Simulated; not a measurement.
Results of a calculation; reference values are marked as such.
Species: Fr2+. Configuration: [Hg] 6p(1/2: 2, 3/2: 3).

Code: a radial shooting solver on a logarithmic mesh with Libxc functionals. Model: Dirac Kohn-Sham, BLYP, spin-unpolarised, spherical densities, finite nucleus; Fermi nuclear charge, rms radius 5.6951 fm.

Energy parts (hartree):
part                       energy
total                 -24318.6728
kinetic                28951.9863
electron-nucleus      -62007.4680
Hartree                 9170.3855
exchange-correlation    -433.5766

Orbitals (lengths in bohr, moments of r in powers of bohr; <r^-3> diverges for s and p1/2; r(max) is where P^2 peaks):
orbital  occ.  eigenvalue (hartree)      <r^2>  <r^-3>      <r>    r(max)
1s1/2       2             -3716.285  0.0003058       -  0.01480  0.008954
2s1/2       2             -679.7079   0.004546       -  0.06149   0.05277
2p1/2       2             -654.6974   0.003164       -  0.05011   0.03815
2p3/2       4             -547.7747   0.004337   28880  0.05966   0.04646
3s1/2       2             -168.0602    0.02940       -   0.1599    0.1486
3p1/2       2             -156.6070    0.02654       -   0.1506    0.1380
3p3/2       4             -132.3471    0.03276    6991   0.1679    0.1546
3d3/2       4             -113.6612    0.02477    1236   0.1453    0.1194
3d5/2       6             -108.6047    0.02644   980.9   0.1505    0.1239
4s1/2       2             -41.07375     0.1385       -   0.3501    0.3322
4p1/2       2             -35.98762     0.1392       -   0.3495    0.3287
4p3/2       4             -29.84945     0.1684    1782   0.3850    0.3617
4d3/2       4             -21.59639     0.1710   291.1   0.3850    0.3508
4d5/2       6             -20.45426     0.1807   225.2   0.3960    0.3606
4f5/2       6              -9.66398     0.1839   52.92   0.3944    0.3121
4f7/2       8              -9.38391     0.1892   49.85   0.4002    0.3164
5s1/2       2              -8.68026     0.6302       -   0.7505    0.7049
5p1/2       2              -6.80891     0.6998       -   0.7890    0.7310
5p3/2       4              -5.49118     0.8541   379.6   0.8717    0.8042
5d3/2       4              -2.78508      1.177   47.61    1.015    0.8932
5d5/2       6              -2.60201      1.254   36.20    1.048    0.9193
6s1/2       2              -1.58950      3.385       -    1.740     1.573
6p1/2       2              -1.10808      4.447       -    1.988     1.755
6p3/2       3              -0.92331      5.608   51.72    2.233     1.965

The highest occupied level is 6p3/2 at -25.124 eV. Summed over all electrons, <r^2> = 56.94 bohr^2, which gives a Langevin (diamagnetic) susceptibility term of -45.1 x 10^-6 cm^3/mol. For comparison, the ionisation energy in NIST's Atomic Spectra Database is 34 eV (semi-empirical). In exact Kohn-Sham theory the highest level is minus the ionisation energy, but local and semilocal functionals leave it too shallow, through self-interaction and a potential that decays too fast; potentials with the right tail come closer. The density falls to 0.001 e/bohr^3 at r = 3.98 bohr.

Beside tabulated values, note that spin-unpolarised runs miss the spin-polarisation part of the exchange energy of open shells.

The calculation behind this took 0.19 s of wall time on one thread (processor not recorded).
